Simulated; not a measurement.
C₄H₁₄Si₄, a cluster cut from wurtzite SiC (hydrogen-capped). Total charge 0; singlet. Geometry PBE-D4/def2-SVP, basis def2-TZVP.

Cartesian coordinates in Å:
```
Si 0.0380 -1.6085 -1.2353
C 0.4064 -1.8826 0.6177
Si 1.2295 1.2598 -1.0083
C -0.2972 0.2436 -1.5162
C 1.5711 0.9538 0.8449
Si 0.3116 -0.2550 1.5886
Si -1.8043 0.7877 -0.4894
C -1.4238 0.4764 1.3553
H 1.2101 -2.0491 -2.0766
H -1.1657 -2.4144 -1.6568
H 1.4163 -2.3288 0.7391
H -0.3163 -2.6118 1.0416
H 2.4187 0.8439 -1.8381
H 0.9752 2.7250 -1.2621
H -0.5086 0.4167 -2.5944
H 2.5972 0.5497 0.9769
H 1.5346 1.9159 1.3987
H 0.5983 -0.4901 3.0521
H -3.0218 0.0054 -0.9155
H -2.0842 2.2506 -0.7291
H -2.1792 -0.2158 1.7842
H -1.5059 1.4277 1.9227
```

| run | HOMO (eV) | LUMO (eV) |
| --- | --- | --- |
| A | -7.05 | -0.28 |
| B | -6.79 | -0.63 |
| C | -7.79 | -0.01 |
| D | -7.98 | 0.18 |
| E | -6.68 | -0.48 |
| F | -10.14 | 1.74 |

B3LYP takes the VWN-RPA correlation.

Problem. The runs used B3LYP, BLYP, PBE, PBE0, r2SCAN, ωB97M-V. Estimate which is which.

Solution. A r2SCAN (0 % exact exchange); B PBE (0 % exact exchange); C B3LYP (20 % exact exchange); D PBE0 (25 % exact exchange); E BLYP (0 % exact exchange); F ωB97M-V (range-separated). Exact exchange lowers occupied and raises empty levels; among semilocal functionals meta-GGAs tend to open the gap a little, and such runs are hard to tell apart. The gap grows from 6.16 eV (PBE) to 11.88 eV (ωB97M-V).

Timing: 6 timed runs behind this (inputs of 22 atoms) took 6.5 to 31 s of wall time each (median 11 s), on 4 threads of Arm Neoverse V2. Among them: PBE-D4/def2-TZVP single point, 7 s; wB97M-V/def2-TZVP single point, 31 s. Launch command: `dft run in.yaml --threads 4 --pin off --events-out ev --progress --plain --max-ram 4787MiB`. Each time covers all that its run computed. The hosts were shared, so the times are rough. The program was a development build.
